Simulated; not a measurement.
Species: C₃H₆O, charge 0, singlet. C3H6O (SMILES C=CCO).
B3LYP-D3(BJ)/def2-TZVP minimum from the program:
```xyz
10

C      1.6892    -0.3896    -0.5271
C      0.7546     0.1540     0.2425
C     -0.6261     0.4924    -0.2244
O     -1.6295    -0.1713     0.5449
H      1.5002    -0.6114    -1.5719
H      2.6760    -0.6245    -0.1493
H      0.9599     0.3622     1.2888
H     -0.7297     0.2642    -1.2921
H     -0.8254     1.5579    -0.0904
H     -1.4513    -1.1180     0.5094
```
Charge 0, spin multiplicity 1.

Atomisation energy term by term, kcal/mol (programs: the program). Open shells are spin-unrestricted; no spin-orbit coupling. Cores are frozen in correlated methods. Rows without X2C or -DK are non-relativistic. CBS(X,Y): correlation extrapolated as X^-3, Hartree-Fock from the larger set. A bracket is a step between two methods taken in the basis named. '+ core + X2C': CCSD(T) terms for core correlation (cc-pwCVTZ) and scalar relativity (cc-pVTZ-DK). Where a partner has so few electrons that a lower coupled-cluster level is exact, that level stands in.

```csv
term,basis,kcal/mol
Hartree-Fock,cc-pVQZ,699.54
CCSD correlation,"CBS(cc-pVTZ,cc-pVQZ)",240.64
(T),"CBS(cc-pVTZ,cc-pVQZ)",15.77
CCSDT(Q) - CCSD(T),cc-pVDZ,0.74
core correlation,cc-pwCVTZ,3.70
scalar relativity,"X2C, cc-pVTZ-DK",-0.78
minus zero-point energy,"B3LYP-D3(BJ)/def2-TZVP, harmonic",-53.34
sum: D0,,906.3
```
